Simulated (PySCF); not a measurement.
# Electronic absorption of 2-methoxy-1,3-cyclohexadiene

Compound: 2-methoxy-1,3-cyclohexadiene, C₇H₁₀O.
Numbering: `[CH3:1][O:2][C:3]1=[CH:4][CH2:5][CH2:6][CH:7]=[CH:8]1` (hydrogens: H9, H10, H11 on C1; H12 on C4; H13, H14 on C5; H15, H16 on C6; H17 on C7; H18 on C8)

Theory: TDDFT B3LYP/def2-SVPD, vertical, gas phase, core orbitals frozen in the response in PySCF 2.14.0, density-fitted response routines. Geometry: PBE0-D3(BJ)/def2-SVP, one conformer, isolated molecule. Torsions of this conformer, `[CH3:1][O:2][C:3]1=[CH:4][CH2:5][CH2:6][CH:7]=[CH:8]1`: C1–O2–C3–C4 -1°.

**Question.** Predict the UV-vis stick spectrum at this level.

**Answer.** 

| state | E (eV) | E (hartree) | f | \|μ\| (D) | main configurations (H = HOMO, L = LUMO) |
| --- | --- | --- | --- | --- | --- |
| S1 | 4.47 | 0.1643 | 0.068 | 2.00 | H→L (98%) |
| S2 | 5.31 | 0.1952 | 0.0064 | 0.57 | H→L+1 (98%) |
| S3 | 5.74 | 0.2109 | 0.012 | 0.74 | H→L+2 (96%) |
| S4 | 6.05 | 0.2224 | 0.0027 | 0.35 | H→L+3 (80%), H→L+4 (15%) |
| S5 | 6.07 | 0.2232 | 0.058 | 1.59 | H-1→L (49%), H→L+4 (30%), H→L+3 (14%) |
| S6 | 6.34 | 0.2329 | 0.058 | 1.55 | H→L+5 (38%), H→L+4 (33%), H-1→L (16%) |

The lowest singlet comes at 277 nm (431 kJ/mol) in the ultraviolet; it is of moderate strength; its leading configuration is HOMO→LUMO (98%). The lowest level is also the most intense of those listed (f = 0.068). Löwdin shares by element: HOMO carbon 59% or more, oxygen 11% (atoms not listed hold the other 31%); LUMO carbon 74% or more (atoms not listed hold the other 26%). Weighted by f, the mean energy of these states is 5.58 eV. The oscillator strengths of these states sum to 0.205; summed over the whole spectrum of an exact calculation they would give the number of electrons, 60 (Thomas–Reiche–Kuhn). Orbital energies (eV): HOMO-3 -9.31, HOMO-2 -8.72, HOMO-1 -7.48, HOMO -5.66, LUMO -0.74, LUMO+1 0.49, LUMO+2 0.84. No computed singlet lies in the visible range (380 to 750 nm); the lowest, at 277 nm, stands 1.21 eV above its violet end (3.26 eV). Only the lowest 6 singlets were computed, as vertical energies without vibronic structure.

Time: 54 s (grids of density and orbitals included); peak memory 0.94 GiB. Hardware: Arm Neoverse V2, one thread, no GPU (shared host).
